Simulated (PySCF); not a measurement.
An unknown gives this computed stick spectrum. Level of theory: TDDFT wB97X-D/def2-SVPD, vertical, gas phase, core orbitals frozen in the response (PySCF 2.14.0, density-fitted response routines). Geometries: GFN2-xTB, one conformer each.

```csv
state,E (eV),λ (nm),f
S1,5.33,232.4,0.353
S2,5.63,220.1,0.177
S3,6.28,197.3,0.152
S4,6.66,186.3,0.0001
S5,7.14,173.7,0.014
S6,7.16,173.2,0.011
S7,7.25,171.1,0.0078
S8,7.38,168.0,0.292
```

Triplets computed (Tamm–Dancoff): 3.13, 4.07, 5.06 eV.

Orbital energies (eV): HOMO-3 -11.47, HOMO-2 -11.17, HOMO-1 -9.57, HOMO -8.03, LUMO 0.90, LUMO+1 1.82, LUMO+2 2.51.

Task: Which candidate is it? All have the formula C7H10.
A. `C=C[C@@H]1CC=C1C`
B. `C1=C(C1=C)CCC`
C. `C=CC(=C)/C=C/C`
D. `C=C[C@H]1CC12CC2`
E. `C1CC(=CCC=1)C`

Result: C. Its S1 lies at 5.33 eV; the nearest of the others has S1 at 4.87 eV. S1 is HOMO→LUMO (87%), HOMO→LUMO+1 (10%). Löwdin shares by element: HOMO carbon 69% or more (atoms not listed hold the other 31%); LUMO carbon 67% or more (atoms not listed hold the other 33%). At the same level the other candidates give, for their lowest levels:
- `CC1=CCC=CC1`: 6.24 eV (f 0.003); 6.65 eV (f 0.003); 7.06 eV (f 0.039); 7.17 eV (f 0.006); 7.54 eV (f 0.002); T1 4.49 eV; HOMO -8.37, LUMO 2.33 eV
- `C=C[C@H]1CC12CC2`: 6.91 eV (f 0.587); 7.24 eV (f 0.045); 7.44 eV (f 0.004); 7.89 eV (f 0.004); 7.99 eV (f 0.003); T1 4.44 eV; HOMO -8.67, LUMO 2.13 eV
- `C=C[C@@H]1CC=C1C`: 6.76 eV (f 0.201); 7.12 eV (f 0.011); 7.14 eV (f 0.096); 7.27 eV (f 0.103); 7.51 eV (f 0.265); T1 4.50 eV; HOMO -8.72, LUMO 2.05 eV
- `C=C1C=C1CCC`: 4.87 eV (f 0.031); 5.90 eV (f 0.012); 6.34 eV (f 0.000); 6.82 eV (f 0.028); 7.06 eV (f 0.006); T1 3.73 eV; HOMO -7.62, LUMO 1.73 eV

Conformer computed: `[CH2:1]=[CH:2][C:3](=[CH2:4])/[CH:5]=[CH:6]/[CH3:7]`: C1–C2–C3–C4 -148°, C2–C3–C5–C6 27°.

Timing: 5 timed runs behind this (TDDFT wB97X-D/def2-SVPD; inputs of 17 atoms) took 36 to 71 s of wall time each (median 59 s), on one thread of Arm Neoverse N1 (where recorded). Some hosts were shared, so the times are rough.
